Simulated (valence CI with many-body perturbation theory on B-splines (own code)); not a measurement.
Valence orbitals of Fl¹⁰⁹⁺

Calculated by configuration interaction combined with many-body perturbation theory (CI+MBPT): three valence electrons over a frozen Dirac-Fock core [He], radial functions for each j: 11 s, 11 p, 10 d, 8 f, 5 g, 2 h, with the one-electron correlation potential Σ1 (screened to all orders), the two-electron term Σ2, the three-electron term Σ3, Breit, model QED; selected single and double excitations, second order for the rest, scaled by the run's own slope (own B-spline code, finite nucleus).

No measured spectrum was set against this ion. As an estimate, large intervals hold to a few tenths of a per cent, small ones and those within an open d or f shell to about a per cent. The start configuration was taken from a lighter ion of the sequence.

These are the spectroscopic orbitals of the CI (the correlating ones are not listed), shaped by the core and the other valence electrons. h is the expectation value of the core's Dirac-Fock operator, without the valence repulsion; Σ1 is computed up to l = 3 at one energy for each symmetry, that of its lowest orbital but kept below the first core excitation, so for empty shells it is not the orbital's own correlation shift; Breit and QED include the response of the core.

| Orbital | h (hartree) | Σ1 (cm⁻¹) | Breit (cm⁻¹) | QED (cm⁻¹) | ⟨r⟩ (bohr) |
| --- | --- | --- | --- | --- | --- |
| 2s1/2 | -2131.9 | -2653 | 651774 | 958138 | 0.03782 |
| 3s1/2 | -885.6 | -751 | 171249 | 266003 | 0.09373 |
| 4s1/2 | -474.47 | -299 | 64512 | 105159 | 0.1772 |
| 5s1/2 | -293.7 | -147 | 31244 | 51429 | 0.2879 |
| 6s1/2 | -199.17 | -82.1 | 17398 | 28782 | 0.4258 |
| 7s1/2 | -143.76 | -50.5 | 10652 | 17674 | 0.5910 |
| 2p1/2 | -2123.1 | -12061 | 1381110 | 258300 | 0.02898 |
| 3p1/2 | -883.63 | -3025 | 333009 | 52990 | 0.08523 |
| 4p1/2 | -473.75 | -1172 | 118242 | 19913 | 0.1688 |
| 5p1/2 | -293.36 | -568 | 56620 | 9561 | 0.2797 |
| 6p1/2 | -198.98 | -317 | 31345 | 5304 | 0.4179 |
| 7p1/2 | -143.65 | -194 | 19129 | 3242 | 0.5833 |
| 2p3/2 | -1642.1 | -2345 | 220265 | 180898 | 0.04182 |
| 3p3/2 | -740.37 | -632 | 68911 | 48427 | 0.1043 |
| 4p3/2 | -414.77 | -256 | 47003 | 19611 | 0.1947 |
| 5p3/2 | -263.84 | -128 | 23835 | 9800 | 0.3124 |
| 6p3/2 | -182.21 | -73.1 | 13673 | 5579 | 0.4574 |
| 7p3/2 | -133.24 | -45.6 | 8553 | 3475 | 0.6295 |
| 3d3/2 | -739.44 | -248 | 8640 | 5214 | 0.08670 |
| 4d3/2 | -414.37 | -116 | 4896 | 3478 | 0.1772 |
| 5d3/2 | -263.64 | -61.2 | 2168 | 2029 | 0.2951 |
| 6d3/2 | -182.09 | -35.9 | 1314 | 1242 | 0.4403 |
| 7d3/2 | -133.16 | -22.8 | 848 | 805 | 0.6126 |
| 3d5/2 | -710.18 | -154 | 2269 | 14797 | 0.09219 |
| 4d5/2 | -401.85 | -70.3 | 1316 | 7275 | 0.1840 |
| 5d5/2 | -257.22 | -37.1 | 670 | 3936 | 0.3033 |
| 6d5/2 | -178.38 | -21.8 | 410 | 2336 | 0.4501 |
| 7d5/2 | -130.83 | -13.8 | 266 | 1492 | 0.6239 |
| 4f5/2 | -401.8 | -15.2 | 46.2 | -1330 | 0.1570 |
| 5f5/2 | -257.19 | -9.0 | 38.9 | -593 | 0.2764 |
| 6f5/2 | -178.37 | -5.6 | 19.9 | -313 | 0.4233 |
| 7f5/2 | -130.83 | -3.6 | 14.0 | -186 | 0.5973 |
| 4f7/2 | -396.05 | -12.6 | 13.9 | 1463 | 0.1606 |
| 5f7/2 | -254.22 | -7.3 | 11.8 | 830 | 0.2806 |
| 6f7/2 | -176.64 | -4.5 | 6.0 | 506 | 0.4281 |
| 7f7/2 | -129.74 | -2.9 | 4.3 | 329 | 0.6028 |
| 5g7/2 | -254.22 |  | 0.2 | -478 | 0.2443 |
| 6g7/2 | -176.64 |  | 0.2 | -276 | 0.3918 |
| 7g7/2 | -129.74 |  | 0.1 | -173 | 0.5666 |
| 5g9/2 | -252.5 |  | 0.1 | 381 | 0.2470 |
| 6g9/2 | -175.64 |  | 0.1 | 225 | 0.3948 |
| 7g9/2 | -129.11 |  | 0.0 | 143 | 0.5700 |
| 6h9/2 | -175.64 |  |  |  | 0.3494 |
| 6h11/2 | -174.98 |  |  |  | 0.3516 |

Among the shells of the start configuration 2s2 2p1, Σ1 is largest in size for 2p1/2, where it is 0.0026 % of h.

Lowest root of each symmetry, sizes in configuration state functions:

```csv
J,Parity,Roots,Reference,Variational,Second order,Change by selected CI (cm⁻¹),Change by second order (cm⁻¹)
1/2,even,31,82,16241,9112,-54515,0
3/2,even,36,120,27518,25128,-26716,0
5/2,even,32,121,31999,42514,-26883,-1
7/2,even,19,89,27407,39559,-16560,-5
9/2,even,11,60,18148,29291,-16567,-5
11/2,even,4,26,8407,13020,-15227,0
13/2,even,2,10,5788,8058,-16216,-2
1/2,odd,30,80,16022,8597,-47823,0
3/2,odd,36,122,26083,26636,-29666,0
5/2,odd,30,116,31151,40205,-22189,-1
7/2,odd,21,92,28196,42332,-19434,-3
9/2,odd,9,55,14629,23962,-16246,-4
11/2,odd,4,29,7379,14737,-16246,-3
```

Cost: the calculation behind this took 2.1 min of wall time on one thread of Arm Neoverse V1. The host was shared, so the time is rough.
